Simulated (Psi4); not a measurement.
Someone meant to run B3LYP/def2-SVP run with Psi4 on fluorine atom (F), doublet.

The Psi4 input:
```
memory 2 GB

molecule {
0 2
  F     0.00000000    0.00000000    0.00000000
}

set basis def2-svp
set reference uks

energy('b3lyyp')
print_variables()
```

What the program printed (banner, timings and long lists left out):

```
Traceback (most recent call last):
  File "psi4", line 375, in <module>
  File "<string>", line 22, in <module>
  File "site-packages/psi4/driver/driver.py", line 461, in energy
  File "site-packages/psi4/driver/task_planner.py", line 255, in task_planner
  File "site-packages/psi4/driver/driver_util.py", line 222, in negotiate_derivative_type
  File "site-packages/psi4/driver/driver_util.py", line 358, in highest_analytic_derivative_available

psi4.driver.p4util.exceptions.MissingMethodError: Method=b3lyyp is not available for any derivative level. Did you mean? b3lyp o3lyp x3lyp b1lyp b3lyps b3lyp5 blyp

Printing out the relevant lines from the Psithon --> Python processed input file:
      F     0.00000000    0.00000000    0.00000000
    """)
    core.IO.set_default_namespace("")
    core.set_global_option("BASIS", "def2-svp")
    core.set_global_option("REFERENCE", "uks")
--> energy('b3lyyp')
    print_variables()

!----------------------------------------------------------------------------------!
!                                                                                  !
!  Method=b3lyyp is not available for any derivative level. Did you mean? b3lyp    !
!     o3lyp x3lyp b1lyp b3lyps b3lyp5 blyp                                         !
!                                                                                  !
!----------------------------------------------------------------------------------!
```

Q: Why isn't this the intended calculation, and what should change?

A: The functional is misspelt as b3lyyp. The program stops before any SCF cycle: `psi4.driver.p4util.exceptions.MissingMethodError: Method=b3lyyp is not available for any derivative level. Did you mean? b3lyp o3lyp x3lyp b1lyp b3lyps b3lyp5 blyp`. Mend: type b3lyp.
```diff
-energy('b3lyyp')
+energy('b3lyp')
 print_variables()
```
The mended run converges to -99.64048 Eh.
